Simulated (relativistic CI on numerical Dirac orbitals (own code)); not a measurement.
## Energy levels of Ac47+

These numbers are calculated, not measured: Dirac-Coulomb-Breit CI, KLI orbitals optimised for each configuration, model QED (radiative potential, 1s self-energy scaled to tabulated hydrogen-like ionisation energies), unscaled Slater integrals (own radial code, finite nucleus).

Configuration list (outside the closed core [Ar] 3d10): 4s2.4p6.4d6, 4s2.4p6.4d5.4f, 4s2.4p5.4d7, 4s2.4p4.4d8, 4s.4p6.4d7, 4s.4p6.4d6.4f, 4p6.4d8, 4s.4p5.4d8, 4s2.4p6.4d5.5s, 4s2.4p6.4d5.5d, 4s2.4p4.4d7.5s, 4s2.4p6.4d4.5s2, 4s.4p6.4d6.5s, 4s2.4p6.4d5.6s, 4p6.4d7.5s, 4s.4p6.4d5.5s2. Levels of other configurations are missing.

The lowest level is 4s2.4p6.4d6 3F_4, with 42 % of that term; Hund's rules for 4s2.4p6.4d6 give 5D with J = 4, of which the calculation keeps J, while another term leads.

```tsv
No.	Configuration	Term	J	E (eV)	%	jj configuration (%)
1	4s2.4p6.4d6	3F	4	0.000	42	4d5/2^2 (99)
2	4s2.4p6.4d6	3P	2	3.654	38	4d5/2^2 (98)
3	4s2.4p6.4d6	3P	0	12.990	56	4d5/2^2 (95)
4	4s2.4p6.4d6	5D	3	43.477	58	4d3/2^3 4d5/2^3 (98)
5	4s2.4p6.4d6	5D	4	44.331	46	4d3/2^3 4d5/2^3 (98)
6	4s2.4p6.4d6	5D	1	45.735	44	4d3/2^3 4d5/2^3 (98)
7	4s2.4p6.4d6	3G	5	49.037	62	4d3/2^3 4d5/2^3 (100)
8	4s2.4p6.4d6	3H	6	49.525	65	4d3/2^3 4d5/2^3 (100)
9	4s2.4p6.4d6	3F	2	51.821	47	4d3/2^3 4d5/2^3 (98)
10	4s2.4p6.4d6	3D	3	52.908	34	4d3/2^3 4d5/2^3 (99)
11	4s2.4p6.4d6	3P	0	57.066	61	4d3/2^3 4d5/2^3 (94)
12	4s2.4p6.4d6	3P	1	59.739	69	4d3/2^3 4d5/2^3 (99)
13	4s2.4p6.4d6	1G	4	60.253	46	4d3/2^3 4d5/2^3 (98)
14	4s2.4p6.4d6	3D	2	60.314	29	4d3/2^3 4d5/2^3 (95)
15	4s2.4p6.4d6	3F	3	60.987	57	4d3/2^3 4d5/2^3 (100)
16	4s2.4p6.4d6	5D	2	89.802	65	4d3/2^2 4d5/2^4 (98)
17	4s2.4p6.4d6	5D	0	91.123	66	4d3/2^2 4d5/2^4 (98)
18	4s2.4p6.4d6	3H	4	93.558	42	4d3/2^2 4d5/2^4 (99)
19	4s2.4p6.4d6	5D	3	94.786	34	4d3/2^2 4d5/2^4 (97)
20	4s2.4p6.4d6	3H	5	96.259	62	4d3/2^2 4d5/2^4 (100)
21	4s2.4p6.4d6	1I	6	98.561	65	4d3/2^2 4d5/2^4 (100)
22	4s2.4p6.4d6	3F	3	99.244	43	4d3/2^2 4d5/2^4 (99)
23	4s2.4p6.4d6	3D	1	99.708	51	4d3/2^2 4d5/2^4 (98)
24	4s2.4p6.4d6	1G	4	101.701	48	4d3/2^2 4d5/2^4 (98)
25	4s2.4p6.4d6	3F	2	101.873	35	4d3/2^2 4d5/2^4 (98)
26	4s2.4p6.4d6	3F	2	107.641	65	4d3/2^2 4d5/2^4 (99)
27	4s2.4p6.4d6	3F	4	110.595	61	4d3/2^2 4d5/2^4 (99)
28	4s2.4p6.4d6	1D	2	118.988	76	4d3/2^2 4d5/2^4 (98)
29	4s2.4p6.4d6	1S	0	127.863	79	4d3/2^2 4d5/2^4 (97)
30	4s2.4p6.4d6	3P	1	139.724	59	4d3/2 4d5/2^5 (99)
```

Energies count from the lowest computed level. Filled j subshells are mostly left out of the jj labels.

The mean weight of the leading LS term, summed over parents, in these 30 levels is 53 %, and that of the leading jj configuration (from the same eigenvectors) 98 %, so jj coupling describes them better and the LS labels are nominal.

At this charge energies of transitions that change n are usually good to better than 1 %, and those within a shell (Δn = 0) to a few per cent.

LS names give the leading component of a level, which can be under half, so a name can repeat, a term be missing and a line seem to break the LS rules.

Run time: the run behind this took 1.9 s of wall time on one thread (processor not recorded).
